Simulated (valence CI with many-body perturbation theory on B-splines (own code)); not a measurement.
**Valence orbitals of Cn LXXX**

Method: valence CI with perturbative core correlation (CI+MBPT): five valence electrons over a frozen Dirac-Fock core [Ar] 3d10, radial functions for each j: 9 s, 9 p, 8 d, 6 f, 3 g, 1 h, with the one-electron correlation potential Σ1 (screened to all orders), the two-electron term Σ2, the three-electron term Σ3, Breit, model QED; selected single and double excitations, second order for the rest (own B-spline code, finite nucleus).

No measured spectrum was set against this ion. As an estimate, large intervals hold to a few tenths of a per cent, small ones and those within an open d or f shell to about a per cent. Among the levels kept, up to 610 cm⁻¹ of a level comes from second order outside the variational space, and about a tenth of that is noise between levels of different J, which matters for small intervals. The start configuration was taken from a lighter ion of the sequence.

These are the spectroscopic orbitals of the CI (the correlating ones are not listed), shaped by the core and the other valence electrons. h is the expectation value of the core's Dirac-Fock operator, without the valence repulsion; Σ1 is computed up to l = 3 at one energy for each symmetry, that of its lowest orbital but kept below the first core excitation, so for empty shells it is not the orbital's own correlation shift; Breit and QED include the response of the core.

| Orbital | h (hartree) | Σ1 (cm⁻¹) | Breit (cm⁻¹) | QED (cm⁻¹) | ⟨r⟩ (bohr) |
| --- | --- | --- | --- | --- | --- |
| 4s1/2 | -301.38 | -19898 | 92078 | 64789 | 0.2112 |
| 5s1/2 | -180.65 | -7146 | 40691 | 29917 | 0.3546 |
| 6s1/2 | -120.23 | -3466 | 21081 | 16021 | 0.5365 |
| 7s1/2 | -85.719 | -1975 | 12502 | 9591 | 0.7553 |
| 4p1/2 | -293.76 | -22536 | 143455 | 15994 | 0.2053 |
| 5p1/2 | -176.91 | -8149 | 64302 | 7387 | 0.3513 |
| 6p1/2 | -118.15 | -3999 | 33095 | 3993 | 0.5350 |
| 7p1/2 | -84.451 | -2292 | 19757 | 2401 | 0.7558 |
| 4p3/2 | -257.38 | -15008 | 58758 | 15643 | 0.2369 |
| 5p3/2 | -159.56 | -6185 | 27706 | 7554 | 0.3916 |
| 6p3/2 | -108.54 | -3214 | 18125 | 4206 | 0.5840 |
| 7p3/2 | -78.587 | -1903 | 11066 | 2581 | 0.8136 |
| 4d3/2 | -246.73 | -18977 | 55951 | -981 | 0.2234 |
| 5d3/2 | -154.36 | -7520 | 26701 | -318 | 0.3818 |
| 6d3/2 | -105.64 | -3871 | 14852 | -136 | 0.5774 |
| 4d5/2 | -240.17 | -16473 | 36453 | 1625 | 0.2310 |
| 5d5/2 | -151.11 | -6492 | 16695 | 925 | 0.3911 |
| 6d5/2 | -103.79 | -3341 | 9406 | 559 | 0.5886 |
| 4f5/2 | -229.5 | -17565 | 27687 | -1966 | 0.2038 |
| 5f5/2 | -146.28 | -5784 | 11689 | -928 | 0.3683 |
| 4f7/2 | -227.35 | -15637 | 13967 | -516 | 0.2072 |
| 5f7/2 | -145.11 | -5202 | 5991 | -202 | 0.3723 |
| 5g7/2 | -142.4 |  | 1710 | -288 | 0.3332 |
| 5g9/2 | -141.86 |  | 429 | 56.5 | 0.3353 |

Among the shells of the start configuration 4s2 4p3, Σ1 is largest in size for 4p1/2, where it is 0.035 % of h.

Lowest root of each symmetry, sizes in configuration state functions:

| J | Parity | Roots | Reference | Variational | Second order | Change by selected CI (cm⁻¹) | Change by second order (cm⁻¹) |
| --- | --- | --- | --- | --- | --- | --- | --- |
| 1/2 | even | 6 | 57 | 39999 | 325464 | -23638 | -16 |
| 3/2 | even | 8 | 94 | 39991 | 691176 | -28363 | -44 |
| 5/2 | even | 8 | 105 | 39992 | 845578 | -29816 | -100 |
| 7/2 | even | 4 | 88 | 39999 | 824376 | -23761 | -151 |
| 9/2 | even | 2 | 62 | 39990 | 627882 | -23362 | -74 |
| 1/2 | odd | 8 | 23 | 39992 | 413024 | -26937 | -34 |
| 3/2 | odd | 12 | 38 | 39997 | 803865 | -26097 | -78 |
| 5/2 | odd | 13 | 39 | 39992 | 974434 | -38747 | -256 |
| 7/2 | odd | 10 | 31 | 39979 | 980665 | -39492 | -200 |
| 9/2 | odd | 5 | 16 | 39982 | 928726 | -28697 | -249 |
| 11/2 | odd | 1 | 5 | 24350 | 467995 | -43229 | -34 |

The calculation behind this needed 5.6 min (wall time) on one thread of AMD EPYC 7R43 (Zen 3). The host was shared with other jobs.
